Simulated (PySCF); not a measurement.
Identify the unknown among the candidates.

All candidates are C5H15OPSi.

| technique | computed result |
| --- | --- |
| Dipole | 0.78 D [PBE0/pcSseg-1] |
| NMR, other nuclei | isotropic shieldings of nuclei other than C and H, by class: 292 (1 O), 346 (1 Si), 614 (1 P) ppm [GIAO PBE0/pcSseg-1] |
| 1H NMR | chemical shifts (computed TMS as zero) by class: 6.02 (1 H), 3.78 (1 H), 3.74 (1 H), 1.66 (1 H), 1.31 (3 H), 1.26 (1 H), 1.11 (1 H), 1.02 (1 H), 0.99 (2 H), 0.99 (3 H) ppm [GIAO PBE0/pcSseg-1] |
| Rotational structure | rotational constants A, B, C: 1.833, 0.745, 0.583 GHz [GFN2-xTB] |
| 13C NMR | chemical shifts (computed TMS as zero) by class: 63.4 (1 C), 22.3 (1 C), 20.4 (1 C), 19.6 (1 C), 18.3 (1 C) ppm [GIAO PBE0/pcSseg-1] |

The electronic properties come from PySCF, for the isolated species, density fitting. Levels stand in brackets. One conformer (not necessarily the lowest) at the GFN2-xTB geometry, without solvent, vibrations or thermal averaging. NMR classes are plain means over equivalent atoms (diastereotopic ones count apart unless rotation or inversion swaps them), as if these changed places fast.

Question: Which candidate is it?
A. `CCC[Si@H](P)OCC`
B. `CC(C)(CO)C[SiH2]P`
C. `CC(C)P(CO)C[SiH3]`
D. `CO[Si@H](P)C(C)(C)C`

Answer: A. It is `CCC[Si@H](P)OCC`. Numbering: `[CH3:1][CH2:2][CH2:3][Si@H:4]([PH2:5])[O:6][CH2:7][CH3:8]`. 5 carbons fall into 5 classes; from least to most shielded: sp3 carbon bound to oxygen [C7] (63.4 ppm), sp3 carbon bound to silicon [C3] (22.3 ppm), methyl carbon [C8] (20.4 ppm), chain CH2 carbon [C2] (19.6 ppm), methyl carbon [C1] (18.3 ppm). Hydrogen classes from least to most shielded: 1 H on an oxygen-bound silicon, Si4 (6.02 ppm), 1 H on an sp3 carbon bound to oxygen, C7 (3.78 ppm), 1 H on an sp3 carbon bound to oxygen, C7 (3.74 ppm), 1 H on a chain CH2 carbon, C2 (1.66 ppm), 3 H on a methyl carbon, C8 (1.31 ppm, a mean of values up to 0.6 ppm apart in this geometry), 1 H on an sp3 carbon bound to silicon, C3 (1.26 ppm), 1 H on a chain CH2 carbon, C2 (1.11 ppm), 1 H on an sp3 carbon bound to silicon, C3 (1.02 ppm), 2 H on a three-coordinate phosphorus, P5 (0.99 ppm), 3 H on a methyl carbon, C1 (0.99 ppm). The other shieldings belong to: 292 ppm, silyl ether oxygen [O6]; 346 ppm, oxygen-bound silicon [Si4]; 614 ppm, three-coordinate phosphorus [P5]. The optimised geometry has point group C1 and is an asymmetric top.

The others, at the same levels:
- `CC(C)P(CO)C[SiH3]` fails: it has 4 carbon classes against 5; its computed 13C shifts are 71.1 (1 C), 39.2 (1 C), 21.9 (2 C), 7.3 (1 C) ppm, 1H shifts are 4.20 (2 H), 3.98 (3 H), 1.18 (1 H), 1.10 (6 H), 0.78 (2 H), -0.17 (1 H) ppm and rotational constant A is 2.288 GHz (against 1.833 GHz).
- `CO[Si@H](P)C(C)(C)C` fails: it has 3 carbon classes against 5; its computed 13C shifts are 54.2 (1 C), 27.1 (3 C), 22.8 (1 C) ppm, 1H shifts are 5.56 (1 H), 3.69 (3 H), 0.96 (9 H), 0.93 (2 H) ppm and rotational constant A is 1.689 GHz (against 1.833 GHz).
- `CC(C)(CO)C[SiH2]P` fails: it has 4 carbon classes against 5; its computed 13C shifts are 74.5 (1 C), 36.7 (1 C), 31.5 (2 C), 23.7 (1 C) ppm, 1H shifts are 4.47 (2 H), 3.77 (2 H), 1.16 (2 H), 1.12 (6 H), 1.03 (2 H), 0.56 (1 H) ppm and rotational constant A is 2.169 GHz (against 1.833 GHz).

Each candidate is one conformer, not necessarily the lowest. Dipoles, sizes and rotational constants follow the conformer. The torsions of the flexible species, by atom-mapped SMILES:
- `[CH3:1][CH:2]([CH3:3])[P:4]([CH2:5][OH:6])[CH2:7][SiH3:8]`: C1–C2–P4–C5 168°, C2–P4–C5–O6 -167°, C2–P4–C7–Si8 153°, H–O6–C5–P4 -62°
- `[CH3:1][O:2][Si@H:3]([PH2:4])[C:5]([CH3:6])([CH3:7])[CH3:8]`: C1–O2–Si3–P4 -41°, O2–Si3–C5–C6 -175°, H–P4–Si3–O2 176°, H–P4–Si3–O2 84°

The conformers of `CCC[Si@H](P)OCC` and `CC(C)(CO)C[SiH2]P` aren't listed.

Cost: 4 timed runs behind this (PBE0/pcSseg-1 NMR shielding; inputs of 23 atoms) took 48 s to 2.1 min of wall time each, on one thread of Arm Neoverse V1 (where recorded). Some hosts were shared, so the times are rough.
